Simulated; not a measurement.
Compare A (`FC(C=S)N[SiH3]`) with its isomer B (`N=CC(F)([SiH3])S`).

Calculated with an electronic-structure code (gas phase, PBE0-D4/def2-TZVP geometries, no zero-point term in ΔE). CCSD(T)/CBS adds triple-zeta CCSD(T) − MP2 to the extrapolated MP2 energy (def2 sets, frozen cores). DFT in def2-TZVPP. B3LYP here is the variant with VWN-RPA as its local correlation; programs differ in this. One conformer a species, not always the lowest.

Which isomer does CCSD(T)/CBS put lower? Give the gap. (Estimate.)

Computed: A, by 14.5 kcal/mol.

Give E(B) − E(A) in kcal/mol with ωB97M-V, MP2/def2-TZVPP, B3LYP, CCSD(T)/def2-TZVPP, PBE-D4, PBE0-D4, B2PLYP. (Best estimate.)

Computed: ωB97M-V 13.5, MP2/def2-TZVPP 15.9, B3LYP 15.1, CCSD(T)/def2-TZVPP 14.6, PBE-D4 11.0, PBE0-D4 12.8, B2PLYP 15.5. None reverses the order clearly.

Largest T1 diagnostic: 0.014.

In def2-TZVPP, CCSD(T) changes the Hartree–Fock value by −3.3 kcal/mol (the triples alone add −0.5 kcal/mol) and MP2 changes it by −2.1 kcal/mol. From PBE to PBE0 (25 % exact exchange), in def2-TZVPP and without D4, E(B) − E(A) moves by +1.6 kcal/mol.

Wall-clock times of runs on species here (12 atoms): PBE0-D4/def2-TZVPP single point (2 runs), 3.3 to 4.3 s each; PBE0-D4/def2-TZVP relaxation (2 runs), 31 to 56 s each. They ran on one NVIDIA H100 GPU, with 2 threads of AMD EPYC 7R13. The hosts and some GPUs were shared, so the times are rough. The program was a development build.
